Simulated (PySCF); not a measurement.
Finite-field polarisability of W⁺ (tungsten, charge +1)

[Xe] 4f14 5d4 6s1, high-spin 6D determinant. Calculation: PySCF 2.14, in aug-cc-pVTZ-PP with ECP60MDF; a scalar-relativistic core potential. Frozen: 5s2 5p6. Energy changes in a uniform field (μhartree):

```csv
axis,F (au),HF,MP2,CCSD,CCSD(T)
x,0.0021,-96.785,-89.475,-90.310,-90.133
x,0.0042,-386.303,-357.433,-360.856,-360.145
z,0.0021,-100.380,-94.123,-94.964,-94.887
z,0.0042,-401.450,-376.472,-379.823,-379.517
```

By symmetry the remaining axis equals x.

(1) Derive α along x at CCSD(T) from the two fields.

(2) And the mean polarisability at each level?

Spin-orbit coupling, absent here, splits the open shell strongly.

Answers

(1) With ΔE = −αF²/2 − γF⁴/24, α = −(16 ΔE(F) − ΔE(2F))/(6F²) = 40.89 bohr³.

(2) The components xx, yy, zz at CCSD(T) are 40.89, 40.89, 43.03, the third axis being equal by symmetry to one of the two computed. Means: HF 44.46, MP2 41.29, CCSD 41.67, CCSD(T) 41.61 bohr³.
